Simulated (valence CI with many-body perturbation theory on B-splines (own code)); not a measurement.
## Questions on No XXII

Level of theory: relativistic CI+MBPT: three valence electrons over a frozen Dirac-Fock core [Xe] 4f14 5d10, a basis of 8 s, 8 p, 9 d, 9 f, 6 g, 3 h, 2 i functions for each j, with the one-electron correlation potential Σ1, the two-electron term Σ2, the three-electron term Σ3, Breit, model QED; selected CI, second order for the rest, scaled by the run's own slope (own B-spline code, finite nucleus).

No measured spectrum was set against this ion. As an estimate, terms of the open shell hold to a few per cent of their energy, and close levels can change places; configurations with another count of f electrons can be misplaced by thousands of cm⁻¹. Core correlation moves these levels by up to 12000 cm⁻¹, and in measured spectra 5 to 20 % of such shifts remained as error; rates that hang on mixing are uncertain with them.

Levels are named by their leading jj configuration (3d3/2^4 stands for four electrons in 3d with j = 3/2), which in mixed levels can hold well under half, so a name can repeat and another be missing.

Rates and lifetimes use the calculated energies. Strong lines usually hold to 10 to 20 %, long lifetimes can be off by a factor of two.

Task: What is the ground level?

Result: (5f5/2 6s^2) J=5/2, composition 99 % 5f6s² ²F°, g = 0.855.

Task: How well does LS coupling describe the low levels?

Result: Among the lowest 20 levels the leading LS term, summed over configurations, holds 68 % on average. For single configurations the figures are 68 % in LS and 91 % in jj coupling. Terms mix most in the J = 3/2 level at 21.726 eV, where the leading one holds 33 %.

Task: Name the longest-lived excited levels whose lifetime is computed, and their main decay.

Result: (5f5/2^2 6s) J=1/2 at 19.159 eV lives 304 ms, mostly by M1 to (5f5/2^2 6s) J=3/2; (5f5/2 5f7/2 6s) J=11/2 at 20.982 eV lives 12.4 ms, mostly by M1 to (5f5/2 5f7/2 6s) J=9/2; (5f5/2 5f7/2 6s) J=13/2 at 19.557 eV lives 7.43 ms, mostly by M1 to (5f5/2 5f7/2 6s) J=11/2.

Task: What is the ionisation energy?

Result: 461.85 eV; NIST lists 475 ± 24 eV (theoretical).

Task: Among levels below 42.282 eV, which E1 lines absorb most strongly from the ground level?

Result: to (5f5/2 6s 6p1/2) J=7/2 at 36.25 nm, f = 0.102; to (5f5/2 6s 6p1/2) J=5/2 at 35.29 nm, f = 0.0825; to (5f5/2 6s 6p1/2) J=3/2 at 35.51 nm, f = 0.0492.

Task: Where does the other parity begin?

Result: At (5f5/2^2 6s) J=7/2, 13.387 eV.

Timing: the run behind this took 2.8 min of wall time on one thread of Intel Xeon at 2.3 GHz. The host was shared, so the time is rough.
